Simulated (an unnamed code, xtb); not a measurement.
**Relative energy of two structures of CH2LiO2**

We compare X, a doublet given by its coordinates, with Y, a doublet given by its coordinates. Both are isolated molecules in the gas phase, relaxed with B3LYP-D3(BJ)/6-311G**.

X (Å):

```xyz
6

C     0.1908    0.3033    0.1234
Li    0.5290   -1.7889    0.7474
O    -0.5237   -0.7126   -0.2000
O     1.4473   -0.1889    0.8662
H     0.5159    1.0230   -0.6456
H     1.6661    0.4593    1.5402
```

Close contacts (Å): C1–Li2 2.21, C1–O3 1.28, C1–O4 1.54, Li2–O3 1.78, Li2–O4 1.85, C1–H5 1.10, O4–H6 0.96.

Y (Å):

```yaml
atoms:
  - { symbol: C, position_ang: [-0.8462, 0.7562, 0.3155] }
  - { symbol: Li, position_ang: [-2.8344, 1.5058, 0.5432] }
  - { symbol: O, position_ang: [-1.4803, 0.6653, 1.4891] }
  - { symbol: O, position_ang: [-1.4832, 1.3264, -0.7126] }
  - { symbol: H, position_ang: [0.1643, 1.2575, 0.4647] }
  - { symbol: H, position_ang: [-0.4639, -0.2701, 0.0069] }
```

Close contacts (Å): C1–Li2 2.14, C1–O3 1.34, C1–O4 1.34, Li2–O3 1.85, Li2–O4 1.85, C1–H5 1.14, C1–H6 1.14.

Task: Estimate which is lower in electronic energy at CCSD(T)/def2-TZVP, and by roughly how much.

Result: The CCSD(T)/def2-TZVP calculation puts structure X lower, by 13.8 kcal/mol.

The same difference at several levels:

| level | geometry | E(Y) − E(X) (kcal/mol) | departure from the last row (kcal/mol) | job, with rough time for the two |
| --- | --- | --- | --- | --- |
| GFN2-xTB | GFN2-xTB | −2.3 | −16.1 | optimisation |
| HF/STO-3G | GFN2-xTB | +14.1 | +0.3 | single point, 0.34 s |
| r2SCAN-D4/def2-SVP | GFN2-xTB | +5.1 | −8.7 | single point, 3.5 s |
| B3LYP-D3(BJ)/6-311G** | B3LYP-D3(BJ)/6-311G** | +8.6 | −5.2 | optimisation, 35 s |
| HF/def2-TZVP | B3LYP-D3(BJ)/6-311G** | +16.9 | +3.1 | part of the CCSD(T) run |
| MP2/def2-TZVP | B3LYP-D3(BJ)/6-311G** | +29.1 | +15.3 | part of the CCSD(T) run |
| CCSD(T)/def2-TZVP | B3LYP-D3(BJ)/6-311G** | +13.8 |  | single point, 78 s |

GFN2-xTB puts the two in the other order. The largest departure from CCSD(T)/def2-TZVP is that of GFN2-xTB, 16.1 kcal/mol.

With harmonic frequencies from B3LYP-D3(BJ)/6-311G** (ideal gas, rigid rotor, one conformer each, 298.15 K, 1 atm): the zero-point term adds −1.9 kcal/mol; ΔH is +11.7 and ΔG +12.5 kcal/mol.

The T1 diagnostic of structure Y is large, so the coupled-cluster value is less sure. Open shells are spin-unrestricted. The correlated steps freeze 3 core orbitals; the last core shell of Li is correlated, in a basis made for valence electrons. Mirror images aren't counted in ΔG. Programs: unnamed code, xtb 6.7.1; the last row on 2 threads of Arm Neoverse V2 on a shared host.
